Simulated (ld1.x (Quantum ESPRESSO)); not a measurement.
**PBE RRKJ dataset for Pu, scalar-relativistic all-electron reference.**

ld1.x (Quantum ESPRESSO) 7.5 was run on this input:

```
&input
   title='Pu', zed=94., rel=1, dft='PBE', iswitch=3,
   config='[Rn] 5f6 6d0 7s2 7p0',
   nld=4, rlderiv=3.65, eminld=-6.0, emaxld=5.0, deld=0.02
 /
 &inputp
   pseudotype=2, tm=.false., rho0=0.005, lloc=-1, rcloc=1.90,
   nlcc=.true., new_core_ps=.true., rcore=1.25,
   file_pseudopw='Pu.UPF', file_wfcaegen='ae.wfc', file_wfcncgen='nc.wfc', file_beta='beta', file_chi='chi'
 /
4
6S  1  0   2.00   0.00  2.00  2.00  0.0
6P  2  1   6.00   0.00  2.35  2.35  0.0
6D  3  2   0.00   0.00  3.35  3.35  0.0
5F  4  3   6.00   0.00  1.65  1.65  0.0
 &test
   configts(1)='5f6 6s2 6p6 6d0 7s2 7p0'
 /
```

Command:

```bash
ld1.x < Pu.in > Pu.out
```

Output (shortened: banner, matrices, multipoles, cross overlaps and the repeated all-electron block are left out):

```
Program LD1 v.7.5
     --------------------------- All-electron run ----------------------------

     Pu
     scalar relativistic calculation

     atomic number is 94.00
     dft =PBE   lsd =0 sic =0 latt =0  beta=0.20 tr2=1.0E-14
     Exchange-correlation= PBE
                           (   1   4   3   4   0   0   0)
     mesh =1293 r(mesh) = 100.15362 a.u. xmin = -7.00 dx = 0.01250
     1 Ry =  13.60569312 eV, c = 137.03599908

     n l     nl                  e(Ry)          e(Ha)          e(eV)
     1 0     1S 1( 2.00)     -8996.9984     -4498.4992   -122410.3989
     2 0     2S 1( 2.00)     -1695.9964      -847.9982    -23075.2065
     2 1     2P 1( 6.00)     -1396.7793      -698.3897    -19004.1511
     3 0     3S 1( 2.00)      -431.0863      -215.5431     -5865.2277
     3 1     3P 1( 6.00)      -348.5246      -174.2623     -4741.9192
     4 0     4S 1( 2.00)      -111.1448       -55.5724     -1512.2015
     4 1     4P 1( 6.00)       -84.2205       -42.1102     -1145.8777
     3 2     3D 1(10.00)      -279.6137      -139.8068     -3804.3378
     5 0     5S 1( 2.00)       -24.7951       -12.3975      -337.3545
     5 1     5P 1( 6.00)       -16.3902        -8.1951      -222.9998
     4 2     4D 1(10.00)       -58.0510       -29.0255      -789.8245
     6 0     6S 1( 2.00)        -3.6025        -1.8012       -49.0144
     5 2     5D 1(10.00)        -7.7888        -3.8944      -105.9727
     4 3     4F 1(14.00)       -30.6103       -15.3051      -416.4737
     6 1     6P 1( 6.00)        -1.6450        -0.8225       -22.3807
     5 3     5F 1( 6.00)        -0.1449        -0.0725        -1.9720
     6 2     6D 1( 0.00)        -0.0967        -0.0484        -1.3159
     7 0     7S 1( 2.00)        -0.2831        -0.1416        -3.8518
     7 1     7P 1( 0.00)        -0.0707        -0.0354        -0.9623

     final scf error:  8.3E-15 reached in  44 iterations

     Etot =  -59142.105551 Ry,  -29571.052776 Ha, -804669.338778 eV

     Ekin =   70328.568808 Ry,   35164.284404 Ha,  956868.924981 eV
     Encl = -150437.547278 Ry,  -75218.773639 Ha,-2046807.102442 eV
     Eh   =   21948.611800 Ry,   10974.305900 Ha,  298626.076629 eV
     Exc  =    -981.738881 Ry,    -490.869441 Ha,  -13357.237946 eV

     normalization and overlap integrals

     s(1S/1S) =  1.000000  <r> =   0.0132  <r2> =    0.0002  r(max) =   0.0078
     s(2S/2S) =  1.000000  <r> =   0.0554  <r2> =    0.0037  r(max) =   0.0465
     s(2P/2P) =  1.000000  <r> =   0.0520  <r2> =    0.0033  r(max) =   0.0400
     s(3S/3S) =  1.000000  <r> =   0.1430  <r2> =    0.0235  r(max) =   0.1329
     s(3P/3P) =  1.000000  <r> =   0.1479  <r2> =    0.0254  r(max) =   0.1362
     s(4S/4S) =  1.000000  <r> =   0.3091  <r2> =    0.1078  r(max) =   0.2957
     s(4P/4P) =  1.000000  <r> =   0.3340  <r2> =    0.1266  r(max) =   0.3148
     s(3D/3D) =  1.000000  <r> =   0.1347  <r2> =    0.0212  r(max) =   0.1115
     s(5S/5S) =  1.000000  <r> =   0.6390  <r2> =    0.4562  r(max) =   0.6106
     s(5P/5P) =  1.000000  <r> =   0.7210  <r2> =    0.5832  r(max) =   0.6748
     s(4D/4D) =  1.000000  <r> =   0.3462  <r2> =    0.1378  r(max) =   0.3188
     s(6S/6S) =  1.000000  <r> =   1.4161  <r2> =    2.2420  r(max) =   1.2927
     s(5D/5D) =  1.000000  <r> =   0.8433  <r2> =    0.8077  r(max) =   0.7647
     s(4F/4F) =  1.000000  <r> =   0.3404  <r2> =    0.1354  r(max) =   0.2744
     s(6P/6P) =  1.000000  <r> =   1.7778  <r2> =    3.5692  r(max) =   1.5593
     s(5F/5F) =  1.000000  <r> =   1.4415  <r2> =    2.7274  r(max) =   0.9942
     s(6D/6D) =  1.000000  <r> =   3.6985  <r2> =   17.0646  r(max) =   2.4762
     s(7S/7S) =  1.000000  <r> =   4.1282  <r2> =   19.3627  r(max) =   3.4702
     s(7P/7P) =  1.000000  <r> =   6.4199  <r2> =   47.5870  r(max) =   5.1769

     ------------------------ End of All-electron run ------------------------

     --------------------- Generating NC pseudopotential ---------------------

      Generating local potential from pseudized AE potential:
      Matching radius rcloc =   1.9000

      Local pseudo, rcloc= 1.881 Estimated cut-off energy=     7.14 Ry

      Computing core charge for nlcc:

       r > 1.26 : true rho core
      Core charge pseudized with two Bessel functions
      Integrated core pseudo-charge :  22.49

      Wfc   6S  rcut= 1.977  Estimated cut-off energy=       13.71 Ry
      Using 4 Bessel functions for this wfc, rho(0) = 0.005
      This function has    0 nodes for 0 < r <    1.977

      Wfc   6P  rcut= 2.355  Estimated cut-off energy=       32.79 Ry
      This function has    0 nodes for 0 < r <    2.355

      Wfc   6D  rcut= 3.342  Estimated cut-off energy=       20.76 Ry
      This function has    0 nodes for 0 < r <    3.342

      Wfc   5F  rcut= 1.660  Estimated cut-off energy=      107.53 Ry
      This function has    0 nodes for 0 < r <    1.660

     ------------------- End of pseudopotential generation -------------------

     Computing logarithmic derivative in   3.67104
     Message from routine compute phi:
     negative determinant

      ld=  -0.091490 f2ae -0.141517 faenor  0.456101
     Computing logarithmic derivative in   3.67104
     Computing the partial wave expansion
     R is outside the sphere for l=    0 j= 0.00
     R is outside the sphere for l=    1 j= 0.00
     R is outside the sphere for l=    2 j= 0.00
     R is outside the sphere for l=    3 j= 0.00

     ---------------------- Testing the pseudopotential ----------------------

     Pu
     scalar relativistic calculation

     atomic number is 94.00   valence charge is 16.00
     dft =PBE   lsd =0 sic =0 latt =0  beta=0.20 tr2=1.0E-14
     mesh =1293 r(mesh) = 100.15362 xmin = -7.00 dx = 0.01250

     n l     nl             e AE (Ry)        e PS (Ry)    De AE-PS (Ry)
     4 3     5F   1( 6.00)       -0.14494       -0.14494       -0.00000
     1 0     6S   1( 2.00)       -3.60249       -3.60249       -0.00000
     2 1     6P   1( 6.00)       -1.64495       -1.64495        0.00000
     3 2     6D   1( 0.00)       -0.09671       -0.09671        0.00000
     2 0     7S   1( 2.00)       -0.28310       -0.29801        0.01490  !
     3 1     7P   1( 0.00)       -0.07073       -0.07254        0.00181

     eps = 8.6E-17  iter =  6

     Etot =  -59142.105551 Ry,  -29571.052776 Ha, -804669.338778 eV
     Etotps =  -196.395773 Ry,     -98.197887 Ha,   -2672.100623 eV

     Ekin =      81.787195 Ry,      40.893598 Ha,    1112.771480 eV
     Encl =    -320.134062 Ry,    -160.067031 Ha,   -4355.645809 eV
     Ehrt =     128.455572 Ry,      64.227786 Ha,    1747.727086 eV
     Ecxc =     -74.939322 Ry,     -37.469661 Ha,   -1019.601415 eV
     (Ecc =     -52.592806 Ry,     -26.296403 Ha,    -715.561582 eV)
     Epseu=     -11.565156 Ry,      -5.782578 Ha,    -157.351965 eV

     ---------------------- End of pseudopotential test ----------------------
```

ld1.x takes every shell without a wave as core, so the model core holds the 7s electrons as well and exchange and correlation see them twice. This cancels in the reference configuration, but the file is broken for other ones, and its errors say nothing about a proper core correction.

Generation and configuration tests took about 4.6 s on one core of a shared server CPU.

Transferability test of the new file with ld1.x, input:

```
&input
   title='Pu', zed=94., rel=1, dft='PBE', iswitch=2,
   config='[Rn] 5f6 6d0 7s2 7p0'
 /
 &test
   file_pseudo='Pu.UPF', nconf=8,
   configts(1)='5f6 6s2 6p6 6d0 7s2 7p0',
   configts(2)='5f6 6s2 6p6 6d0 7s1 7p0',
   configts(3)='5f6 6s2 6p6 6d0 7s0 7p0',
   configts(4)='5f5 6s2 6p6 6d0 7s0 7p0',
   configts(5)='5f6 6s1 6p6 6d0 7s2 7p0',
   configts(6)='5f6 6s2 6p6 6d0 7s0 7p2',
   configts(7)='5f7 6s2 6p6 6d0 7s0 7p0',
   configts(8)='5f6 6s2 6p5 6d0 7s2 7p0'
 /
```

```bash
ld1.x < Pu.test.in > Pu.test.out
```

Pseudopotential blocks of its output, shortened (energy terms left out):

```
     ---------------------- Testing the pseudopotential ----------------------

     n l     nl             e AE (Ry)        e PS (Ry)    De AE-PS (Ry)
     4 3     5F   1( 6.00)       -0.14494       -0.14494       -0.00000
     1 0     6S   1( 2.00)       -3.60249       -3.60249       -0.00000
     2 1     6P   1( 6.00)       -1.64495       -1.64495        0.00000
     3 2     6D   1( 0.00)       -0.09671       -0.09671       -0.00000
     2 0     7S   1( 2.00)       -0.28310       -0.29801        0.01490  !
     3 1     7P   1( 0.00)       -0.07073       -0.07254        0.00181

     eps = 8.3E-15  iter = 18

     Etot =  -59142.105551 Ry,  -29571.052776 Ha, -804669.338779 eV
     Etotps =  -196.395771 Ry,     -98.197886 Ha,   -2672.100595 eV

     ---------------------- End of pseudopotential test ----------------------

          ---------------------- Testing the pseudopotential ----------------------

     n l     nl             e AE (Ry)        e PS (Ry)    De AE-PS (Ry)
     4 3     5F   1( 6.00)       -0.59616       -0.61782        0.02167  !
     1 0     6S   1( 2.00)       -4.05861       -4.07916        0.02055  !
     2 1     6P   1( 6.00)       -2.10159       -2.12046        0.01887  !
     3 2     6D   1( 0.00)       -0.50007       -0.52076        0.02069  !
     2 0     7S   1( 1.00)       -0.65609       -0.70019        0.04410  !
     3 1     7P   1( 0.00)       -0.37251       -0.40134        0.02883  !

     eps = 3.8E-15  iter = 21

     Etot =  -59141.640526 Ry,  -29570.820263 Ha, -804663.011794 eV
     Etotps =  -195.901345 Ry,     -97.950673 Ha,   -2665.373588 eV
     dEtot_ae =       0.465025 Ry
     dEtot_ps =       0.494426 Ry,   Delta E=      -0.029401 Ry

     ---------------------- End of pseudopotential test ----------------------

          ---------------------- Testing the pseudopotential ----------------------

     n l     nl             e AE (Ry)        e PS (Ry)    De AE-PS (Ry)
     4 3     5F   1( 6.00)       -1.11818       -1.16465        0.04647  !
     1 0     6S   1( 2.00)       -4.58732       -4.63040        0.04309  !
     2 1     6P   1( 6.00)       -2.62665       -2.66580        0.03915  !
     3 2     6D   1( 0.00)       -0.96608       -1.00766        0.04158  !
     2 0     7S   1( 0.00)       -1.07276       -1.14995        0.07719  !
     3 1     7P   1( 0.00)       -0.71379       -0.78453        0.07074  !

     eps = 1.2E-15  iter = 12

     Etot =  -59140.779090 Ry,  -29570.389545 Ha, -804651.291352 eV
     Etotps =  -194.979700 Ry,     -97.489850 Ha,   -2652.833969 eV
     dEtot_ae =       1.326461 Ry
     dEtot_ps =       1.416071 Ry,   Delta E=      -0.089609 Ry

     ---------------------- End of pseudopotential test ----------------------

          ---------------------- Testing the pseudopotential ----------------------

     n l     nl             e AE (Ry)        e PS (Ry)    De AE-PS (Ry)
     4 3     5F   1( 5.00)       -2.08319       -2.12850        0.04531  !
     1 0     6S   1( 2.00)       -5.54010       -5.58599        0.04589  !
     2 1     6P   1( 6.00)       -3.50697       -3.54949        0.04252  !
     3 2     6D   1( 0.00)       -1.67300       -1.71400        0.04100  !
     2 0     7S   1( 0.00)       -1.66001       -1.77702        0.11701  !
     3 1     7P   1( 0.00)       -1.19864       -1.29601        0.09738  !

     eps = 7.7E-15  iter = 12

     Etot =  -59139.186885 Ry,  -29569.593443 Ha, -804629.628303 eV
     Etotps =  -193.343955 Ry,     -96.671977 Ha,   -2630.578512 eV
     dEtot_ae =       2.918666 Ry
     dEtot_ps =       3.051817 Ry,   Delta E=      -0.133151 Ry

     ---------------------- End of pseudopotential test ----------------------

          ---------------------- Testing the pseudopotential ----------------------

     n l     nl             e AE (Ry)        e PS (Ry)    De AE-PS (Ry)
     4 3     5F   1( 6.00)       -0.92015       -0.90963       -0.01051  !
     1 0     6S   1( 1.00)       -4.38218       -4.37288       -0.00930  !
     2 1     6P   1( 6.00)       -2.37353       -2.36788       -0.00564  !
     3 2     6D   1( 0.00)       -0.65070       -0.65010       -0.00059
     2 0     7S   1( 2.00)       -0.75471       -0.78863        0.03392  !
     3 1     7P   1( 0.00)       -0.42737       -0.44366        0.01629  !

     eps = 9.0E-15  iter = 19

     Etot =  -59138.130873 Ry,  -29569.065437 Ha, -804615.260528 eV
     Etotps =  -192.419643 Ry,     -96.209821 Ha,   -2618.002608 eV
     dEtot_ae =       3.974678 Ry
     dEtot_ps =       3.976129 Ry,   Delta E=      -0.001451 Ry

     ---------------------- End of pseudopotential test ----------------------

          ---------------------- Testing the pseudopotential ----------------------

     n l     nl             e AE (Ry)        e PS (Ry)    De AE-PS (Ry)
     4 3     5F   1( 6.00)       -0.35536       -0.36534        0.00997  !
     1 0     6S   1( 2.00)       -3.82079       -3.82850        0.00771  !
     2 1     6P   1( 6.00)       -1.86180       -1.86679        0.00499
     3 2     6D   1( 0.00)       -0.25195       -0.25593        0.00397
     2 0     7S   1( 0.00)       -0.40863       -0.43319        0.02456  !
     3 1     7P   1( 2.00)       -0.16430       -0.16039       -0.00391

     eps = 9.4E-15  iter = 24

     Etot =  -59141.648111 Ry,  -29570.824056 Ha, -804663.114992 eV
     Etotps =  -195.895540 Ry,     -97.947770 Ha,   -2665.294607 eV
     dEtot_ae =       0.457440 Ry
     dEtot_ps =       0.500231 Ry,   Delta E=      -0.042791 Ry

     ---------------------- End of pseudopotential test ----------------------

          ---------------------- Testing the pseudopotential ----------------------

     n l     nl             e AE (Ry)        e PS (Ry)    De AE-PS (Ry)
     4 3     5F   1( 7.00)       -0.33486       -0.37332        0.03845  !
     1 0     6S   1( 2.00)       -3.79463       -3.82933        0.03470  !
     2 1     6P   1( 6.00)       -1.88259       -1.91395        0.03135  !
     3 2     6D   1( 0.00)       -0.38690       -0.42132        0.03442  !
     2 0     7S   1( 0.00)       -0.57419       -0.62442        0.05023  !
     3 1     7P   1( 0.00)       -0.32325       -0.36251        0.03926  !

     eps = 2.1E-15  iter = 15

     Etot =  -59141.487251 Ry,  -29570.743626 Ha, -804660.926380 eV
     Etotps =  -195.729239 Ry,     -97.864620 Ha,   -2663.031962 eV
     dEtot_ae =       0.618300 Ry
     dEtot_ps =       0.666532 Ry,   Delta E=      -0.048232 Ry

     ---------------------- End of pseudopotential test ----------------------

          ---------------------- Testing the pseudopotential ----------------------

     n l     nl             e AE (Ry)        e PS (Ry)    De AE-PS (Ry)
     4 3     5F   1( 6.00)       -0.85513       -0.85034       -0.00479
     1 0     6S   1( 2.00)       -4.32525       -4.32083       -0.00442
     2 1     6P   1( 5.00)       -2.33324       -2.33267       -0.00058
     3 2     6D   1( 0.00)       -0.63794       -0.64149        0.00355
     2 0     7S   1( 2.00)       -0.75151       -0.78337        0.03186  !
     3 1     7P   1( 0.00)       -0.42688       -0.44283        0.01595  !

     eps = 5.5E-15  iter = 19

     Etot =  -59140.129963 Ry,  -29570.064982 Ha, -804642.459536 eV
     Etotps =  -194.416227 Ry,     -97.208113 Ha,   -2645.167519 eV
     dEtot_ae =       1.975588 Ry
     dEtot_ps =       1.979545 Ry,   Delta E=      -0.003957 Ry

     ---------------------- End of pseudopotential test ----------------------
```
